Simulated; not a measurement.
Reaction (formal exchange of groups at a Zn–Br bond): `C[S][Zn][Br]` + propane → `C[S][Zn][CH](C)C` + HBr

Gas-phase electronic energies from the program, PBE0-D4/def2-TZVP geometries. CBS: MP2 limit from def2 TZ/QZ plus the TZ coupled-cluster correction, frozen cores. DFT in def2-TZVPP. B3LYP here is the variant with VWN-RPA as its local correlation; programs differ in this. HSE06 is defined as in plane-wave codes. For Br outer-core shells are correlated without core-valence functions, which leaves a few kJ/mol of doubt a bond. Scalar relativity is left out up to krypton. One conformer a species, not always the lowest.

`C[S][Zn][Br]`:

Cartesian coordinates in Å:
```
C -0.443 0.736 -0.864
S 0.236 1.060 0.798
Zn 0.726 -0.924 1.480
Br 1.239 -2.979 2.202
H 0.297 0.283 -1.522
H -1.337 0.115 -0.822
H -0.718 1.709 -1.271
```

`CCC`:

Cartesian coordinates in Å:
```
C -0.007 0.429 1.211
C 0.105 -0.598 0.097
C -0.070 0.014 -1.283
H -0.985 0.919 1.197
H 0.752 1.209 1.104
H 0.122 -0.028 2.195
H 1.079 -1.095 0.155
H -0.644 -1.383 0.246
H 0.013 -0.738 -2.071
H 0.687 0.780 -1.472
H -1.050 0.491 -1.380
```

`C[S][Zn][CH](C)C`:

Cartesian coordinates in Å:
```
C 2.604 -2.220 0.792
S 1.769 -2.388 -0.822
Zn 0.343 -0.742 -0.776
C -0.948 0.737 -0.767
C -2.245 0.371 -0.055
C -0.348 2.018 -0.194
H 1.909 -2.346 1.622
H 3.347 -3.016 0.843
H 3.118 -1.264 0.885
H -1.177 0.914 -1.826
H -2.081 0.160 1.007
H -2.730 -0.506 -0.490
H -2.964 1.200 -0.105
H 0.548 2.339 -0.732
H -1.071 2.843 -0.243
H -0.074 1.903 0.860
```

HBr:

Z-matrix (Å, degrees):
```
Br
H 1 1.420
```

```csv
level,ΔE (kcal/mol),difference from CCSD(T)/CBS
LDA (SPW92),39.6,-6.0
PBE-D4,41.2,-4.4
revPBE-D4,40.6,-5.0
BLYP-D4,41.2,-4.4
r2SCAN-D4,44.4,-1.2
PBE0-D4,44.7,-0.9
B3LYP-D4,44.3,-1.3
r2SCANh-D4,45.4,-0.2
r2SCAN0-D4,46.9,1.3
HSE06-D4,44.8,-0.8
BHLYP-D4,48.7,3.1
CAM-B3LYP-D4,45.0,-0.6
ωB97X-V,45.4,-0.2
ωB97M-V,44.7,-0.9
PBE-QIDH,46.2,0.6
PBE,42.2,-3.4
revPBE,42.9,-2.7
BLYP,43.1,-2.5
r2SCAN,44.8,-0.8
PBE0,45.6,0.0
r2SCANh,45.8,0.2
r2SCAN0,47.3,1.7
BHLYP,49.8,4.2
CAM-B3LYP,45.9,0.3
LC-ωPBE,45.2,-0.4
RPA@PBE/def2-TZVPP,40.3,-5.3
HF/def2-SVP,54.7,9.1
MP2/def2-SVP,44.3,-1.3
CCSD/def2-SVP,45.4,-0.2
CCSD(T)/def2-SVP,44.0,-1.6
HF/def2-TZVPP,56.6,11.0
MP2/def2-TZVPP,42.5,-3.1
SCS-MP2/def2-TZVPP,43.8,-1.8
CCSD/def2-TZVPP,44.8,-0.8
CCSD(T)/def2-TZVPP,43.1,-2.5
HF/def2-QZVPP,57.2,11.6
SCS-MP2/def2-QZVPP,45.4,-0.2
HF/CBS(def2),57.2,11.6
MP2/CBS(def2),45.0,-0.6
CCSD/CBS(def2),47.4,1.8
CCSD(T)/CBS,45.6,0
```

Largest T1 diagnostic among the species: 0.013.

The D4 term adds −1.5 kcal/mol with B3LYP and −0.9 kcal/mol with PBE0; it sums over pairs of atoms, weighted by their polarisabilities, and B3LYP, whose exchange is more repulsive, gets the larger term. From BLYP to BHLYP (50 % exact exchange), in def2-TZVPP and without D4, ΔE moves by +6.6 kcal/mol. Leaving LDA and LC-ωPBE aside and taking each functional with its dispersion term where it has one, the values spread over 8.1 kcal/mol, from revPBE-D4 to BHLYP-D4. LDA lies −2.5 kcal/mol from PBE without D4.

Wall-clock times of runs on species here (2 to 16 atoms): CCSD(T)/def2-SVP single point (2 runs), 0.45 to 2.2 s each on 2 threads; PBE-D4/def2-TZVPP single point (4 runs), 0.55 to 3 s each on 2 to 4 threads, plus one NVIDIA H100 GPU for one of the runs; r2SCANh-D4/def2-TZVPP single point (4 runs), 0.85 to 4.5 s each on 2 to 4 threads, plus one NVIDIA H100 GPU for one of the runs; r2SCAN0-D4/def2-TZVPP single point (4 runs), 0.9 to 4 s each on 2 to 4 threads, plus one NVIDIA H100 GPU for one of the runs; CCSD(T)/def2-QZVPP single point, 6.5 s on 2 threads; PBE0-D4/def2-TZVP vibrational analysis (4 runs), 3.5 s to 2.2 min each on 2 to 4 threads, plus one NVIDIA H100 GPU for one of the runs. They ran on AMD EPYC 7R13 or Intel Xeon Platinum 8581C (where recorded). Some hosts and some GPUs were shared, and the program was a development build.
